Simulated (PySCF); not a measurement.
## Spinor energies of Sg⁹¹⁺ (seaborgium, charge +91)

Start: [Ne] 3s2 3p3; 3p1/2 filled at m_j = -1/2, +1/2; 3p3/2 filled at m_j = +3/2. Calculated with PySCF 2.14 in an even-tempered Gaussian basis (17 s from 43 bohr⁻², ratio 2.4; 15 p from 55 bohr⁻², ratio 2.4; 4 d from 180 bohr⁻², ratio 2.6; 4 f from 280 bohr⁻², ratio 2.6): generalised Hartree-Fock with the X2C-1e Hamiltonian and a Gaussian nucleus; one run each with spin-orbit coupling (SO) switched off, then screened by Boettger's factors.

```json
{"spinor shell": "1s1/2", "electrons": "2", "ε, spin-free (eV)": "-175527.9", "ε, screened SO (eV)": "-175289.8", "weight of nominal j (screened SO)": "1.000", "rms radius, screened SO (bohr)": "0.0120"}
{"spinor shell": "2s1/2", "electrons": "2", "ε, spin-free (eV)": "-42243.5", "ε, screened SO (eV)": "-42157.7", "weight of nominal j (screened SO)": "1.000", "rms radius, screened SO (bohr)": "0.0487"}
{"spinor shell": "2p1/2", "electrons": "2", "ε, spin-free (eV)": "-35068.7", "ε, screened SO (eV)": "-41241.7", "weight of nominal j (screened SO)": "1.000", "rms radius, screened SO (bohr)": "0.0400"}
{"spinor shell": "2p3/2", "electrons": "4", "ε, spin-free (eV)": "-35068.7", "ε, screened SO (eV)": "-33121.1", "weight of nominal j (screened SO)": "1.000", "rms radius, screened SO (bohr)": "0.0512"}
{"spinor shell": "3s1/2", "electrons": "2", "ε, spin-free (eV)": "-16767.1", "ε, screened SO (eV)": "-16738.2", "weight of nominal j (screened SO)": "1.000", "rms radius, screened SO (bohr)": "0.120"}
{"spinor shell": "3p1/2", "electrons": "2", "ε, spin-free (eV)": "-14776.1", "ε, screened SO (eV)": "-16407.1", "weight of nominal j (screened SO)": "1.000", "rms radius, screened SO (bohr)": "0.112"}
{"spinor shell": "3p3/2", "electrons": "1", "ε, spin-free (eV)": "-14776.1", "ε, screened SO (eV)": "-14200.1", "weight of nominal j (screened SO)": "1.000", "rms radius, screened SO (bohr)": "0.130"}
```

```
   quantity     spin-free   screened SO
E (hartree)  -28320.62866  -28605.40354
        M_J           3/2           3/2
       ⟨J²⟩         3.750         3.750
       ⟨L²⟩         0.000         2.790
       ⟨S²⟩         3.750         1.574
```

Each row is a mean over spinors that exchange with the open shell spreads, by up to 44.811 eV (3s1/2).

Breit and QED terms are absent; they matter most for the inner s and p1/2 levels.

Densities and radii are taken from the X2C orbitals without a picture-change correction, which distorts them close to the nucleus.

Without spin-orbit coupling the j labels of p, d and f shells carry no meaning; the spin-free column gives the mean over the occupied spinors of each nl shell.

Timing: of two timed runs behind this, the shorter needed 3 s of wall time and the longer 5.9 s, on one thread of AMD EPYC 9R45. The hosts were shared with other jobs. Work shared with other runs, such as the integrals, isn't counted.
